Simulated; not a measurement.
Consider the redistribution: `CO[SiH2]CN` + `C[Se][BH][AlH2]` → `CO[SiH2][BH][AlH2]` + `C[Se]CN`.

Computed with an electronic-structure code on PBE0-D4/def2-TZVP structures; ΔE is electronic, products minus reactants. CCSD(T)/CBS adds triple-zeta CCSD(T) − MP2 to the extrapolated MP2 energy (def2 sets, frozen cores). For Se outer-core shells are correlated without core-valence functions, which leaves a few kJ/mol of doubt a bond. Scalar relativity is left out up to krypton. One conformer a species, not always the lowest.

`CO[SiH2]CN`:

Z-matrix (Å, degrees):
```
C
O 1 1.411
H 1 1.094 2 111.4
H 1 1.091 2 108.1 3 120.1
H 1 1.097 2 111.1 3 -121.0
Si 2 1.640 1 123.7 3 61.4
C 6 1.877 2 113.1 1 -67.5
H 6 1.496 2 109.9 1 52.6
H 6 1.484 2 106.1 1 171.8
N 7 1.461 6 110.4 2 68.5
H 7 1.096 6 106.9 2 -49.7
H 7 1.103 6 109.2 2 -164.2
H 10 1.012 7 111.4 6 -179.2
H 10 1.012 7 110.7 6 62.0
```

`C[Se][BH][AlH2]`:

Cartesian coordinates in Å:
```
C 0.326 0.748 -1.534
Se -0.039 -1.171 -1.452
B -0.322 -1.489 0.388
Al -0.225 0.017 1.860
H 0.513 1.009 -2.574
H -0.540 1.302 -1.175
H 1.210 0.979 -0.942
H -0.561 -2.647 0.586
H -1.512 0.865 2.265
H 1.150 0.386 2.578
```

`CO[SiH2][BH][AlH2]`:

```xyz
13

C     1.400   -0.047   -2.168
O     1.148   -1.049   -1.213
Si   -0.120   -0.965   -0.161
B    -0.240    0.638    1.025
Al   -1.528    0.752    2.692
H     2.336   -0.286   -2.677
H     0.601    0.003   -2.917
H     1.502    0.941   -1.702
H    -1.422   -0.940   -0.912
H    -0.056   -2.235    0.609
H     0.417    1.607    0.748
H    -0.997    0.355    4.140
H    -3.041    1.226    2.536
```

`C[Se]CN`:

Z-matrix (Å, degrees):
```
C
Se 1 1.941
H 1 1.090 2 110.8
H 1 1.089 2 107.1 3 -118.4
H 1 1.090 2 110.4 3 122.8
C 2 1.984 1 96.8 3 -62.3
N 6 1.427 2 117.9 1 65.6
H 6 1.091 2 103.5 1 -172.3
H 6 1.090 2 106.7 1 -58.5
H 7 1.011 6 111.9 2 -66.5
H 7 1.012 6 111.5 2 54.5
```

```csv
species,HF/def2-QZVPP energy (Eh)
`CO[SiH2]CN`,-499.36573
`C[Se][BH][AlH2]`,-2707.87709
`CO[SiH2][BH][AlH2]`,-672.99290
`C[Se]CN`,-2534.19963
```

(1) Work out ΔE.

Largest T1 diagnostic among the species: 0.014.

## Answers

(1) ΔE = (-672.99290) + (-2534.19963) − (-499.36573) − (-2707.87709) = 0.05029 Eh = +132.0 kJ/mol. CCSD(T)/CBS gives +143.0 kJ/mol.

In def2-TZVPP, CCSD(T) changes the Hartree–Fock value by +9.9 kJ/mol (the triples alone add +2.3 kJ/mol) and MP2 changes it by +17.1 kJ/mol. The D4 term adds +3.3 kJ/mol with B3LYP and +1.9 kJ/mol with PBE0; it sums over pairs of atoms, weighted by their polarisabilities, and B3LYP, whose exchange is more repulsive, gets the larger term.

B3LYP here is the variant with VWN-RPA as its local correlation; programs differ in this.

Wall-clock times of runs on species here (10 to 14 atoms): PBE0-D4/def2-TZVPP single point (4 runs), 1.1 to 4.4 s each; MP2/def2-QZVPP single point (4 runs), 10 to 52 s each; PBE0-D4/def2-TZVP relaxation (4 runs), 12 to 68 s each; CCSD(T)/def2-TZVPP single point (4 runs), 36 s to 6.1 min each. They ran on 4 threads of various AMD EPYC, Arm Neoverse and Intel Xeon processors. The hosts were shared, so the times are rough. The program was a development build.
